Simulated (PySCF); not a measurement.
C3F5O, doublet, at a GFN2-xTB geometry, atoms displaced at random by about 0.05 Å a coordinate.

PySCF was given this input:
```python
from pyscf import gto, scf, dft
from pyscf.geomopt import geometric_solver

mol = gto.M(
    atom='''
O     0.518699    0.810365    1.710000
C     0.287506    0.230381    0.646193
C     1.369688   -0.038596   -0.295587
F     2.603639    0.186990    0.076879
F     1.198304   -0.592782   -1.421247
C    -1.015982   -0.008049    0.130952
F    -2.109961    0.343376    0.943701
F    -1.350391    0.701847   -1.052259
F    -1.172068   -1.317524   -0.189649
''',
    basis='sto-3g',
    charge=0,
    spin=1,
    verbose=3,
)

def method(m):
    mf = dft.UKS(m)
    mf.xc = 'pbe'
    return mf

conv, mol_eq = geometric_solver.kernel(method(mol), maxsteps=100)
print('optimisation converged:', conv)
print(mol_eq.tostring(format='xyz'))
mf = method(mol_eq)
mf.kernel()
```

Problem. What does this run give for the Mulliken (on the basis functions themselves) charges in atom order, total energy at the end of the optimisation, dipole moment, <S^2>?

Solution. 
```yaml
Mulliken (on the basis functions themselves) charges in atom order: O1 -0.15, C2 0.03, C3 0.13, F4 0.00, F5 0.00, C6 0.21, F7 -0.07, F8 -0.08, F9 -0.08
total_energy_at_the_end_of_the_optimisation: -678.3334 Eh
dipole_moment: 2.03 D
"<S^2>": 0.757
```

These values belong to the state on which the SCF converged, which isn't shown to be the lowest.

Problem. Roughly what does it cost on one core?

Solution. roughly 3 core-minutes.
